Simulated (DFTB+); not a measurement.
DFTB+ input (SCC-DFTB): The folder sk holds the Slater-Koster set scc that CP2K ships.

```
Geometry = xyzFormat {
6

C     -1.40547486     0.30099854     0.07374885
S      0.21935365    -0.50422896    -0.16615706
O      1.26866513     0.60802811     0.23096221
H     -1.53048985     0.62032050     1.11720610
H     -2.19873660    -0.41231802    -0.18333439
H     -1.49690385     1.18944476    -0.56554948
}
Driver = GeometryOptimization {
  Optimizer = Rational {}
  MaxSteps = 500
  OutputPrefix = "geo_end"
  Convergence { GradElem = 1e-5 }
}
Hamiltonian = DFTB {
  SCC = Yes
  SCCTolerance = 1e-8
  MaxSCCIterations = 300
  Charge = -1
  SlaterKosterFiles = Type2FileNames {
    Prefix = "sk/"
    Separator = ""
    Suffix = ".spl"
    LowerCaseTypeName = Yes
  }
  MaxAngularMomentum {
    C = "p"
    H = "s"
    O = "p"
    S = "d"
  }
  Filling = Fermi { Temperature [K] = 0 }
}
ParserOptions { ParserVersion = 14 }
```

Output:

```
|===============================================================================
|
|  DFTB+ development version
|
|  Copyright (C) 2006 - 2025  DFTB+ developers group
|
|===============================================================================
|
|  When publishing results obtained with DFTB+, please cite the following
|  reference:
|
|    Recent Developments in DFTB+, a Software Package for Efficient Atomistic
|    Quantum Mechanical Simulations, J. Phys. Chem. A 129, 5373−5390 (2025).
|    [https://doi.org/10.1021/acs.jpca.5c01146]
|
|  You should also cite additional publications crediting the parametrization
|  data you use. Please consult the documentation of the SK-files for the
|  references.
|
|===============================================================================

Reading input file 'dftb_in.hsd'
Parser version: 14

--------------------------------------------------------------------------------
Reading SK-files:
./sk/cc.spl
./sk/cs.spl
./sk/co.spl
./sk/ch.spl
./sk/ss.spl
./sk/so.spl
./sk/sh.spl
./sk/oo.spl
./sk/oh.spl
./sk/hh.spl
Done.

Processed input in HSD format written to 'dftb_pin.hsd'

Starting initialization...
--------------------------------------------------------------------------------
WARNING!
-> Dipole printed for a charged system : origin dependent quantity
Mode:                        Geometry optimisation relaxation
Self consistent charges:     Yes
SCC-tolerance:                 0.100000E-07
Max. scc iterations:                    300
Shell resolved Hubbard:      No
Spin polarisation:           No
Nr. of up electrons:            10.000000
Nr. of down electrons:          10.000000
Periodic boundaries:         No
Electronic solver:           Relatively robust
Mixer:                       Broyden mixer
Mixing parameter:                  0.200000
Nr. of chrg. vec. in memory:            300
Max. SCC-cycles:                        300
Max. nr. of geometry steps:             500
Electronic temperature:              0.100000E-07 H      0.272114E-06 eV
[...]

total energy  -8.6171435E+00 H       energy change -4.6552628E-10 H
gradient norm  2.0452993E-05 H/a0    max. gradient  9.6061747E-06 H/a0
step length    2.1962688E-05 a0      max. step      1.0575331E-05 a0

Geometry converged

 Fermi distribution function

Geometry optimization step: 30

********************************************************************************
 iSCC Total electronic   Diff electronic      SCC error
    5   -0.87504243E+01   -0.17763568E-14    0.66865047E-09
********************************************************************************

 Total charge:    -1.00000000

 Atomic gross charges (e)
 Atom           Charge
    1      -0.16079002
    2      -0.41309219
    3      -0.41130187
    4      -0.00167197
    5      -0.01147120
    6      -0.00167274

Nr. of electrons (up):     20.00000000
Atom populations (up)
 Atom       Population
    1       4.16079002
    2       6.41309219
    3       6.41130187
    4       1.00167197
    5       1.01147120
    6       1.00167274

l-shell populations (up)
 Atom Sh.   l       Population
    1   1   0       1.29254701
    1   2   1       2.86824301
    2   1   0       1.76600021
    2   2   1       3.94113257
    2   3   2       0.70595941
    3   1   0       1.80594658
    3   2   1       4.60535529
    4   1   0       1.00167197
    5   1   0       1.01147120
    6   1   0       1.00167274

Orbital populations (up)
 Atom Sh.   l   m       Population  Label
    1   1   0   0       1.29254701  s
    1   2   1  -1       0.93403405  p_y
    1   2   1   0       0.92742032  p_z
    1   2   1   1       1.00678864  p_x
    2   1   0   0       1.76600021  s
    2   2   1  -1       1.25276924  p_y
    2   2   1   0       1.86517387  p_z
    2   2   1   1       0.82318946  p_x
    2   3   2  -2       0.05790922  d_xy
    2   3   2  -1       0.13665407  d_yz
    2   3   2   0       0.08415554  d_z2
    2   3   2   1       0.14186527  d_xz
    2   3   2   2       0.28537532  d_x2-y2
    3   1   0   0       1.80594658  s
    3   2   1  -1       1.47512897  p_y
    3   2   1   0       1.67359788  p_z
    3   2   1   1       1.45662844  p_x
    4   1   0   0       1.00167197  s
    5   1   0   0       1.01147120  s
    6   1   0   0       1.00167274  s

Fermi level:                         0.1908006427 H            5.1919 eV
Band energy:                        -2.6879160360 H          -73.1419 eV
TS:                                  0.0000000000 H            0.0000 eV
Band free energy (E-TS):            -2.6879160360 H          -73.1419 eV
Extrapolated E(0K):                 -2.6879160360 H          -73.1419 eV
Input / Output electrons (q):     20.0000000000     20.0000000000

Energy H0:                          -8.9181476849 H         -242.6751 eV
Energy SCC:                          0.1677234285 H            4.5640 eV
Total Electronic energy:            -8.7504242563 H         -238.1112 eV
Repulsive energy:                    0.1332807851 H            3.6268 eV
Total energy:                       -8.6171434712 H         -234.4844 eV
Extrapolated to 0:                  -8.6171434712 H         -234.4844 eV
Total Mermin free energy:           -8.6171434712 H         -234.4844 eV
Force related energy:               -8.6171434712 H         -234.4844 eV

Non-constrained calculation

SCC converged

Full geometry written in geo_end.{xyz|gen}

Warning: dipole moment is not defined absolutely!
Dipole moment:   -0.78402084   -0.14778679   -0.06566237 au
Dipole moment:   -1.99278236   -0.37563659   -0.16689712 Debye

Geometry converged
```

The dipole moment of an ion depends on the origin.
